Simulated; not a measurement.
O+, 7 electrons, occupied as [He] 2s2 2p3.

Method: Dirac Kohn-Sham, PBE, spin-unpolarised, spherical densities, point nucleus; open shells fill j = l - 1/2 first; computed with a radial shooting solver on a logarithmic mesh with Libxc functionals.

Energy parts (Ry):
total: -148.79929
kinetic: 148.66734
electron-nucleus: -345.38248
Hartree: 63.58174
exchange-correlation: -15.66589

Orbitals (lengths in bohr, moments of r in powers of bohr; <r^-3> diverges for s and p1/2):
1s1/2: occ. 2; eigenvalue (Ry) -39.21321; <r^2> 0.05376; <r> 0.1995
2s1/2: occ. 2; eigenvalue (Ry) -2.91459; <r^2> 1.413; <r> 1.084
2p1/2: occ. 2; eigenvalue (Ry) -1.79853; <r^2> 1.572; <r> 1.109
2p3/2: occ. 1; eigenvalue (Ry) -1.79529; <r^2> 1.576; <r> 1.110; <r^-3> 6.089

The highest occupied level is 2p3/2 at -24.426 eV. The density falls to 0.001 e/bohr^3 at r = 2.88 bohr.

Cost: the calculation behind this took 0.07 s on one thread (processor not recorded).
